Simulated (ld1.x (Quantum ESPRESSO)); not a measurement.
**lanthanum: PAW pseudisation with PBE, scalar-relativistic reference atom.**

The input file (ld1.x (Quantum ESPRESSO) 7.5):

```
&input
   title='La', zed=57., rel=1, dft='PBE', iswitch=3,
   config='[Xe] 4f0 5d1 6s1.75 6p0',
   nld=4, rlderiv=5.10, eminld=-2.0, emaxld=5.0, deld=0.02
 /
 &inputp
   pseudotype=3, lpaw=.true., tm=.true., lloc=-1, rcloc=1.30,
   nlcc=.false.,
   which_augfun='PSQ', rmatch_augfun_nc=.true.,
   file_pseudopw='La.UPF', file_wfcaegen='ae.wfc', file_wfcncgen='nc.wfc', file_beta='beta', file_chi='chi', file_wfcusgen='us.wfc'
 /
8
6S  1  0   1.75   0.00  3.20  4.10  0.0
6S  1  0   0.00   0.60  3.20  4.10  0.0
6P  2  1   0.00   0.00  3.80  4.70  0.0
6P  2  1   0.00   3.25  3.80  4.70  0.0
5D  3  2   1.00   0.00  2.75  3.70  0.0
5D  3  2   0.00   3.45  2.75  3.70  0.0
4F  4  3   0.00   0.00  1.55  1.75  0.0
4F  4  3   0.00  -0.10  1.55  1.75  0.0
 &test
   configts(1)='4f0 5d1 6s1.75 6p0'
 /
```

Command:

```bash
ld1.x < La.in > La.out
```

The program printed (shortened: banner, matrices, multipoles, cross overlaps and the repeated all-electron block are left out):

```
[... start of the log left out ...]

      Integrated core pseudo-charge :   3.82
      Wfc-us  6S rcutus= 4.083  Estimated cut-off energy=     7.49 Ry
      Wfc-us  6S rcutus= 4.083  Estimated cut-off energy=     4.88 Ry
      Wfc-us  6P rcutus= 4.744  Estimated cut-off energy=     3.31 Ry
      Wfc-us  6P rcutus= 4.744  Estimated cut-off energy=     5.16 Ry
      Wfc-us  5D rcutus= 3.695  Estimated cut-off energy=     8.53 Ry
      Wfc-us  5D rcutus= 3.695  Estimated cut-off energy=    12.25 Ry
      Wfc-us  4F rcutus= 1.745  Estimated cut-off energy=    52.05 Ry
      Wfc-us  4F rcutus= 1.745  Estimated cut-off energy=    55.98 Ry

     Required augmentation: PSQ   radius:    4.700000

     Q pseudized with Bessel functions
     Expected ecutrho=     251.5626 due to l1=  3   l2=  3

     Estimated PAW energy = -407.211525 Ryd

     ------------------- End of pseudopotential generation -------------------

     Computing logarithmic derivative in   5.08207

       Warning: n=1, l=0 expected 0 nodes, found 1
       Setting wfc to zero for this iteration
       (This warning will only be printed once per wavefunction)

       Zero norm: self consistency problem; state:  3 (l=  0, j=0.0)

 %%%%%%%%%%%%%%%%%%%%%%%%%%%%%%%%%%%%%%%%%%%%%%%%%%%%%%%%%%%%%%%%%%%%%%%%%%%%%%
     Error in routine new_paw_hamiltonian (1):
     negative rho
 %%%%%%%%%%%%%%%%%%%%%%%%%%%%%%%%%%%%%%%%%%%%%%%%%%%%%%%%%%%%%%%%%%%%%%%%%%%%%%

     stopping ...
```

The run stopped because the pseudo-density turned negative during the self-consistent test, most likely because a state had been found with a wrong node count and its wave set to zero before.

The run took about 0.86 s on one core of a shared server CPU.
